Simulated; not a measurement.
The lutetium ion Lu2+, 69 electrons, occupied as [Xe] 4f14 5f1 (not the ground configuration).

All-electron calculation, Dirac Kohn-Sham, PBE, spin-unpolarised, spherical densities, point nucleus; open shells are shared between the two j in proportion to 2j + 1. Program: a radial shooting solver on a logarithmic mesh with Libxc functionals.

Energy parts (eV):
part                      energy
total                 -396738.90
kinetic                442353.77
electron-nucleus      -985292.64
Hartree                154406.11
exchange-correlation    -8206.14

Orbitals (lengths in bohr, moments of r in powers of bohr; r(max) is where P^2 peaks):
orbital      occ.  eigenvalue (eV)   r(max)  small-component weight
1s1/2           2        -63185.93  0.01213                7.12e-02
2s1/2           2        -10766.53  0.06948                1.60e-02
2p1/2           2        -10276.08  0.05193                1.61e-02
2p3/2           4        -9158.452  0.05845                1.46e-02
3s1/2           2        -2456.137   0.1959                5.22e-03
3p1/2           2        -2239.450   0.1838                5.16e-03
3p3/2           4        -2001.054   0.1973                4.75e-03
3d3/2           4        -1633.787   0.1552                4.63e-03
3d5/2           6        -1581.744   0.1589                4.52e-03
4s1/2           2        -505.9255   0.4465                1.69e-03
4p1/2           2        -417.7353   0.4475                1.61e-03
4p3/2           4        -363.5227   0.4762                1.45e-03
4d3/2           4        -218.6790   0.4759                1.26e-03
4d5/2           6        -208.7862   0.4851                1.22e-03
5s1/2           2         -82.2129    1.043                3.48e-04
5p1/2           2         -57.6722    1.132                2.78e-04
5p3/2           4         -50.6044    1.219                2.40e-04
4f5/2           6         -31.6697   0.4662                7.78e-04
4f7/2           8         -30.1416   0.4715                7.58e-04
5f5/2    0.428571          -6.2547    5.220                1.23e-05
5f7/2    0.571429          -6.2457    5.232                1.26e-05

The highest occupied level is 5f7/2 at -6.246 eV. The density falls to 0.001 e/bohr^3 at r = 3.56 bohr. Summed over all electrons, <r^2> = 68.80 bohr^2, which gives a Langevin (diamagnetic) susceptibility term of -54.5 x 10^-6 cm^3/mol.

The calculation behind this needed 0.2 s (wall time) on one thread (processor not recorded).
